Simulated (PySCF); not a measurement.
A calculated (revPBE, PySCF 2.14, cc-pVDZ-X2C, scalar relativity by spin-free X2C-1e) atom or ion has these occupied shells.

```json
{"shell": "1s α", "electrons": "1", "orbital energy (eV)": "-145303.9", "rms radius, mean of both spins (bohr)": "0.0131"}
{"shell": "1s β", "electrons": "1", "orbital energy (eV)": "-145303.9", "rms radius, mean of both spins (bohr)": "0.0131"}
{"shell": "2s α", "electrons": "1", "orbital energy (eV)": "-28200.3", "rms radius, mean of both spins (bohr)": "0.0534"}
{"shell": "2s β", "electrons": "1", "orbital energy (eV)": "-28200.3", "rms radius, mean of both spins (bohr)": "0.0534"}
{"shell": "2p α", "electrons": "3", "orbital energy (eV)": "-22854.8", "rms radius, mean of both spins (bohr)": "0.0517"}
{"shell": "2p β", "electrons": "3", "orbital energy (eV)": "-22854.8", "rms radius, mean of both spins (bohr)": "0.0517"}
{"shell": "3s α", "electrons": "1", "orbital energy (eV)": "-7350.1", "rms radius, mean of both spins (bohr)": "0.137"}
{"shell": "3s β", "electrons": "1", "orbital energy (eV)": "-7349.8", "rms radius, mean of both spins (bohr)": "0.137"}
{"shell": "3p α", "electrons": "3", "orbital energy (eV)": "-5890.0", "rms radius, mean of both spins (bohr)": "0.144"}
{"shell": "3p β", "electrons": "3", "orbital energy (eV)": "-5889.6", "rms radius, mean of both spins (bohr)": "0.144"}
{"shell": "3d α", "electrons": "5", "orbital energy (eV)": "-4687.0", "rms radius, mean of both spins (bohr)": "0.133"}
{"shell": "3d β", "electrons": "5", "orbital energy (eV)": "-4686.8", "rms radius, mean of both spins (bohr)": "0.133"}
{"shell": "4s α", "electrons": "1", "orbital energy (eV)": "-1991.4", "rms radius, mean of both spins (bohr)": "0.292"}
{"shell": "4s β", "electrons": "1", "orbital energy (eV)": "-1991.2", "rms radius, mean of both spins (bohr)": "0.292"}
{"shell": "4p α", "electrons": "3", "orbital energy (eV)": "-1512.7", "rms radius, mean of both spins (bohr)": "0.318"}
{"shell": "4p β", "electrons": "3", "orbital energy (eV)": "-1512.6", "rms radius, mean of both spins (bohr)": "0.318"}
{"shell": "4d α", "electrons": "5", "orbital energy (eV)": "-1060.3", "rms radius, mean of both spins (bohr)": "0.332"}
{"shell": "4d β", "electrons": "5", "orbital energy (eV)": "-1060.1", "rms radius, mean of both spins (bohr)": "0.332"}
{"shell": "4f α", "electrons": "7", "orbital energy (eV)": "-622.20", "rms radius, mean of both spins (bohr)": "0.323"}
{"shell": "4f β", "electrons": "7", "orbital energy (eV)": "-621.90", "rms radius, mean of both spins (bohr)": "0.323"}
{"shell": "5s α", "electrons": "1", "orbital energy (eV)": "-482.12", "rms radius, mean of both spins (bohr)": "0.590"}
{"shell": "5s β", "electrons": "1", "orbital energy (eV)": "-481.18", "rms radius, mean of both spins (bohr)": "0.590"}
{"shell": "5p α", "electrons": "3", "orbital energy (eV)": "-327.00", "rms radius, mean of both spins (bohr)": "0.666"}
{"shell": "5p β", "electrons": "3", "orbital energy (eV)": "-325.83", "rms radius, mean of both spins (bohr)": "0.666"}
{"shell": "5d α", "electrons": "5", "orbital energy (eV)": "-172.61", "rms radius, mean of both spins (bohr)": "0.777"}
{"shell": "5d β", "electrons": "5", "orbital energy (eV)": "-171.26", "rms radius, mean of both spins (bohr)": "0.777"}
{"shell": "6s α", "electrons": "1", "orbital energy (eV)": "-91.304", "rms radius, mean of both spins (bohr)": "1.29"}
{"shell": "6s β", "electrons": "1", "orbital energy (eV)": "-90.180", "rms radius, mean of both spins (bohr)": "1.29"}
{"shell": "6p α", "electrons": "3", "orbital energy (eV)": "-54.533", "rms radius, mean of both spins (bohr)": "1.61"}
{"shell": "6p β", "electrons": "3", "orbital energy (eV)": "-53.743", "rms radius, mean of both spins (bohr)": "1.61"}
{"shell": "5f α", "electrons": "7", "orbital energy (eV)": "-36.062", "rms radius, mean of both spins (bohr)": "1.14"}
{"shell": "5f β", "electrons": "5", "orbital energy (eV)": "-34.894", "rms radius, mean of both spins (bohr)": "1.14"}
```

(1) Name the element and its charge.

## Answers

(1) Md³⁺ (mendelevium, charge +3), in [Rn] 5f12, one real determinant.
